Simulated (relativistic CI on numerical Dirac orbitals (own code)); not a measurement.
**One change at a time: Ts XLVIII**

Base calculation: Dirac-Coulomb-Breit CI, KLI orbitals optimised for each configuration, QED by a radiative potential, unscaled Slater integrals.

CI space (outside the closed core [Kr] 4d10 4f14): 5s2 5p6 5d2, 5s2 5p6 5d 5f, 5s2 5p5 5d3, 5s2 5p6 5d 5g, 5s2 5p6 5d 6s, 5s2 5p5 5d2 5f, 5s 5p6 5d3, 5s2 5p6 5f 6s, 5s2 5p5 5d2 5g, 5s2 5p6 5d 6p, 5s2 5p6 5f 5g, 5s 5p6 5d2 5f, 5s2 5p5 5d2 6s, 5s2 5p6 5d 6d, 5s 5p6 5d2 5g, 5s2 5p6 5d 6f, 5s2 5p5 5d2 6p, 5s2 5p6 5d 7s, 5s2 5p6 5d 6g, 5s2 5p6 5d 7p, 5s 5p6 5d 5f 6s, 5s2 5p6 5f2, 5s2 5p5 5f3, 5s2 5p6 5g2, 5s2 5p5 5f 5g2, 5s2 5p6 6s2, 5s2 5p5 5f 6s2, 5p6 5d4, 5p5 5d5, 5p5 5d4 5f, 5s2 5p6 5g 6s, 5s2 5p5 5f 5g 6s. Double excitations out of closed p, d and f shells are left out; levels of such configurations are missing from the list, as are those of other unlisted configurations, and high levels can miss mixing partners. These lack a partner that the ground configuration has and come out too high: 5s2 5p5 5d2 5g, 5s 5p6 5d2 5f, 5s2 5p5 5d2 6s, 5s 5p6 5d2 5g, 5s2 5p5 5d2 6p.

The lowest level and the first level of each name with at least 55 % of one term (blank where a level has no safe partner in the second run):

| Level | Base (cm⁻¹) | Shift (cm⁻¹) |
| --- | --- | --- |
| 5s2 5p6 5d2 3F_2 | 0 | 0 |
| 5s2 5p6 5d2 3P_0 | 66942 | -7 |
| 5s2 5p6 5d2 3F_3 | 424536 | -25 |
| 5s2 5p6 5d2 3P_1 | 464136 | -26 |
| 5s2 5p6 5d2 1G_4 | 466182 | -27 |
| 5s2 5p6 5d2 3F_4 | 872591 | -50 |
| 5s2 5p6 5d2 1S_0 | 966637 | -52 |
| 5s2 5p6 5d 5f 3H°_4 | 2288596 | -1642 |
| 5s2 5p5 5d3 3P°_1 | 2365746 | -2167 |
| 5s2 5p5 5d3 3I°_7 | 2372545 | -2170 |

At this charge energies of transitions that change n are usually good to better than 1 %, and those within a shell (Δn = 0) to a few per cent.

**Question.** One thing was changed in a second run, which moved the levels as shown. Which?
A. configuration mixing switched off
B. Breit term removed
C. QED terms removed
D. one mean potential for all configurations

**Answer.** D. One mean potential for all configurations. One potential for all configurations removes the relaxation of the orbitals, which moves whole configurations and changes the integrals a little.

LS names give the leading component of a level, which can be under half, so a name can repeat, a term be missing and a line seem to break the LS rules.

Time and hardware: of two timed runs behind this, the shorter needed 8.6 s of wall time and the longer 10 s, on one thread of Arm Neoverse V2. The hosts were shared, so the times are rough.
